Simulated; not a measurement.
Basis sets compared for GaMe2(PH2) (C₂H₈GaP). Total charge 0; singlet. Geometry PBE0-D4/def2-SVP. The program on 4 threads of Arm Neoverse V2 on a shared host; times are rough, and most runs start from earlier orbitals.

```xyz
12

Ga   -0.051   -0.059   -0.131
C     1.550   -0.909    0.645
H     2.469   -0.402    0.312
H     1.615   -1.953    0.295
H     1.530   -0.918    1.745
C    -1.631    0.392    0.958
H    -1.345    1.077    1.773
H    -2.027   -0.522    1.432
H    -2.438    0.859    0.376
P    -0.139    0.219   -2.441
H    -0.732    1.518   -2.392
H     1.200    0.697   -2.572
```

The 6-31G sets use Cartesian d functions.

Binding counts from free atoms (Ga doublet, C triplet, H doublet, P quartet) in the same basis, without a counterpoise term.

```tsv
level	functions	energy (Eh)	HOMO (eV)	LUMO (eV)	binding per atom (eV)	wall time
HF/STO-3G	45	-2317.2801	-6.25	5.24	–	0.2 s
HF/6-31G	76	-2343.9785	-9.11	1.80	2.39	0.45 s
PBE-D4/def2-SVP	118	-2346.2649	-5.64	-1.60	3.44	0.95 s
PBE0-D4/def2-SVP	118	-2346.3579	-6.72	-0.84	3.42	1.4 s
```

**Question.** Estimate the rows for PBE-D4/def2-TZVP (with forces), PBE0-D4/def2-TZVP.

**Answer.** 
```csv
level,functions,energy (Eh),HOMO (eV),LUMO (eV),binding per atom (eV),wall time
PBE-D4/def2-TZVP (with forces),195,-2346.7232,-5.75,-1.70,3.44,2 s
PBE0-D4/def2-TZVP,195,-2346.8101,-6.79,-0.92,3.41,2.6 s
```
